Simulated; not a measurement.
A set of 12 reactions (group exchange), with CCSD(T)/CBS values in kJ/mol:

| reaction | ΔE |
| --- | --- |
| `C[BH][GaH2]` + `N[SiH2]S` → `N[SiH](S)[GaH2]` + `BC` | -32.5 |
| `O[SiH2][SiH2]Br` + CH₄ → `C[SiH2][SiH2]Br` + H₂O | 84.1 |
| `[OH][Ti]([OH])([OH])[F]` + CH₄ → `[CH3][Ti]([OH])([OH])[F]` + H₂O | 140.4 |
| `F[CH]([GeH3])CCl` + `CSSC` → `CS[S][GeH3]` + `CC(F)CCl` | -95.2 |
| `O[Si]O[SiH3]` + `[OH][GeH2][F]` → `[OH][GeH]([F])[SiH3]` + `O[Si]O` | 82.6 |
| `C#C[Si](F)(F)F` + `COB(F)F` → `FB(F)[Si](F)(F)F` + `C#COC` | 291.5 |
| `[NH2][GeH]([F])[Cl]` + SiH₄ → `[NH2][GeH]([F])[SiH3]` + HCl | 66.3 |
| `C[Se][Ti]([OH])([F])[Cl]` + `Cl[SiH2]Cl` → `C[SiH](Cl)Cl` + `[OH][Ti]([F])([Cl])[SeH]` | -57.4 |
| `O[SiH2]C#C[SiH3]` + `CSC` → `CSC[SiH2]O` + `C#C[SiH3]` | 36.9 |
| `SP([SeH])BCl` + CH₃NH₂ → `CBCl` + `NP(S)[SeH]` | -60.8 |
| `[Cl][GaH][GeH3]` + `CCNCN` → `NC[NH][GaH][Cl]` + `C[CH2][GeH3]` | -65.4 |
| `C/C(Cl)=[CH]\[AlH2]` + `FCCF` → `F[CH2][AlH2]` + `C/C(Cl)=C/CF` | 48.0 |

Computed with an electronic-structure code on PBE0-D4/def2-TZVP structures; ΔE is electronic, products minus reactants. CBS: MP2 limit from def2 TZ/QZ plus the TZ coupled-cluster correction, frozen cores. This one scheme is used for every species. Double bonds are as drawn, so ΔE can hold a change between cis and trans. Functionals use def2-TZVPP. B3LYP here is the variant with VWN-RPA as its local correlation; programs differ in this. For Br, Ga, Ge, Se, Ti outer-core shells are correlated without core-valence functions, which leaves a few kJ/mol of doubt a bond. Scalar relativity is left out up to krypton. Each species was taken in one conformer, which may not be the lowest. Close contacts that the SMILES don't draw, and that count in the energies: Ga···S 2.70 Å in `N[SiH](S)[GaH2]`.

(1) Give the mean, mean absolute and largest difference (level minus CCSD(T)/CBS, kJ/mol) for: r2SCAN-D4, PBE0-D4, B3LYP-D4, ωB97X-V, B2PLYP, PBE, r2SCAN, PBE0, B3LYP, CCSD/def2-TZVPP, HF/def2-QZVPP, MP2/def2-QZVPP, SCS-MP2/def2-QZVPP, CCSD/CBS(def2). (Estimate.)

The largest T1 diagnostic in the set is 0.023, for `[OH][Ti]([OH])([OH])[F]` (customary mark 0.02).

CCSD(T)/CBS is a level of theory with its own doubt, and the functionals carry their triple-zeta basis error, so these figures describe this set and don't rank the functionals.

## Answers

(1) The program gave:
```tsv
level	mean	mean absolute	largest
r2SCAN-D4	0.8	6.1	18.1
PBE0-D4	-2.4	7.4	-25.6
B3LYP-D4	1.3	4.9	-18.3
ωB97X-V	0.6	5.3	-21.4
B2PLYP	3.5	5.3	17.6
PBE	-3.2	10.9	-40.6
r2SCAN	1.1	6.3	18.6
PBE0	-1.5	7.3	-25.8
B3LYP	2.9	7.7	-18.8
CCSD/def2-TZVPP	2.4	3.1	5.9
HF/def2-QZVPP	11.1	15.3	29.3
MP2/def2-QZVPP	1.7	4.2	-8.9
SCS-MP2/def2-QZVPP	3.6	5.2	12.7
CCSD/CBS(def2)	0.8	2.2	5.7
```

Wall times of runs on species here (2 to 15 atoms): PBE0-D4/def2-TZVPP single point (46 runs), 0.2 to 9.5 s each on 2 to 4 threads, plus one NVIDIA H100 GPU for one of the runs; wB97X-V/def2-TZVPP single point (46 runs), 0.5 to 23 s each on 2 to 4 threads, plus one NVIDIA H100 GPU for one of the runs; MP2/def2-QZVPP single point (35 runs), 4.8 to 77 s each on 2 to 4 threads, plus one NVIDIA H100 GPU for 4 of the runs; PBE0-D4/def2-TZVP vibrational analysis (36 runs), 0.8 s to 9.3 min each on 2 to 4 threads, plus one NVIDIA H100 GPU for one of the runs. They ran on various AMD EPYC, Arm Neoverse and Intel Xeon processors (where recorded). Some hosts and some GPUs were shared, so the times are rough. The program was a development build.
